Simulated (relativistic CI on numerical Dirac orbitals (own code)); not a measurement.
Calculated at this level of theory: Dirac-Coulomb-Breit CI, orbitals from a KLI potential per configuration, model QED (radiative potential, 1s self-energy scaled to tabulated hydrogen-like ionisation energies), unscaled Slater integrals (own radial code, finite nucleus).

The strongest absorption lines from the ground level of an ion, among the configurations computed and to levels below about 5460 eV (vacuum wavelength in Å, gf): 2.3828 (5.1), 2.3894 (5.5), 2.3896 (6.7), 2.3986 (1.3), 2.3999 (1.6), 2.7254 (1), 2.9818 (0.6), 12.750 (0.69).

Which ion is it?
A. Ts XCI
B. Rg LXXXV
C. Db LXXXI
D. Db LXXIX

D. Db LXXIX has 27 electrons and the ground level 3s²3p⁶3d⁹ ²D5/2; the strongest line goes to 3s²3p⁶3d⁸4f ²D°5/2. The pattern of lines fixes the number of electrons, and along that sequence the line energies rise steadily with the charge (about as its square where n changes within one kind of shell, about linearly where n is kept but much faster in heavy ions where fine structure, which grows about as Z⁴, sets the gap, and irregularly where shells cross), which fixes Z. Configurations outside the model, such as inner-shell arrays, can give stronger lines. At this charge energies of transitions that change n are usually good to better than 1 %, and those within a shell (Δn = 0) to a few per cent.

LS names give the leading component of a level, which can be under half, so a name can repeat, a term be missing and a line seem to break the LS rules.

The run behind this needed 0.78 s of wall time on one thread (processor not recorded).
